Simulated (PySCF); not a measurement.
# How the method changes the constants of AtCl⁺

State: ²Π (doublet), unpaired electrons π ↑. Set-up: At def2-SVP with ECP60, Cl def2-SVP; scalar-relativistic core potentials (PySCF 2.14). De refers to At⁺ + Cl in their high-spin ground configurations, without counterpoise correction. The functionals are run spin-unrestricted. A positive dipole points towards Cl; it is taken about the centre of mass and depends on that origin. Levels whose curve was spin-contaminated or gave no clean fit are not listed.

```json
{"Level": "UHF-CCSD", "Re (Å)": "2.413", "ωe (cm⁻¹)": "372", "De (eV)": "n/a", "μ (D)": "n/a"}
{"Level": "UHF-CCSD(T)", "Re (Å)": "2.419", "ωe (cm⁻¹)": "365", "De (eV)": "n/a", "μ (D)": "n/a"}
{"Level": "PBE", "Re (Å)": "2.411", "ωe (cm⁻¹)": "371", "De (eV)": "n/a", "μ (D)": "-0.12"}
{"Level": "PBEsol", "Re (Å)": "2.393", "ωe (cm⁻¹)": "383", "De (eV)": "n/a", "μ (D)": "-0.07"}
{"Level": "revPBE", "Re (Å)": "2.419", "ωe (cm⁻¹)": "365", "De (eV)": "n/a", "μ (D)": "-0.20"}
{"Level": "BP86", "Re (Å)": "2.416", "ωe (cm⁻¹)": "368", "De (eV)": "n/a", "μ (D)": "-0.08"}
{"Level": "r²SCAN", "Re (Å)": "2.395", "ωe (cm⁻¹)": "385", "De (eV)": "n/a", "μ (D)": "-0.45"}
{"Level": "PBE0", "Re (Å)": "2.378", "ωe (cm⁻¹)": "399", "De (eV)": "n/a", "μ (D)": "-0.51"}
{"Level": "ωB97X", "Re (Å)": "2.365", "ωe (cm⁻¹)": "414", "De (eV)": "n/a", "μ (D)": "-0.83"}
```

(1) What does a quarter of exact exchange do here, going from PBE to PBE0?

(2) What does the step from GGA to meta-GGA do here, going from PBE to r²SCAN?

(3) What does the triples do here, going from UHF-CCSD to UHF-CCSD(T)?

Correlated steps freeze 9 core orbitals. Spin–orbit coupling is left out, which matters for elements this heavy, above all for dissociation energies. Counting both spins, an empty level lies below a filled one in some of these solutions, because spin and occupation are held. The state is the lowest determinant that a PBE0 search found; another state may lie lower at other levels.

The whole job (state search and all levels along the bond) took about 1.5 min on 1 thread of Arm Neoverse V2 (shared host), peak memory 0.5 GiB.

## Answers

(1) PBE0 less PBE: -3.3 pm in Re, +7.5 % in ωe. Exact exchange removes part of the self-interaction that spreads semilocal densities, and in most molecules shortens and stiffens the bond and lowers De.

(2) r²SCAN less PBE: -1.6 pm in Re, +3.8 % in ωe. 

(3) UHF-CCSD(T) less UHF-CCSD: +0.6 pm in Re, -1.9 % in ωe. Correlation nearly always deepens the well. The bond lengthens, as in strong covalent bonds, where excitations into antibonding orbitals dominate.
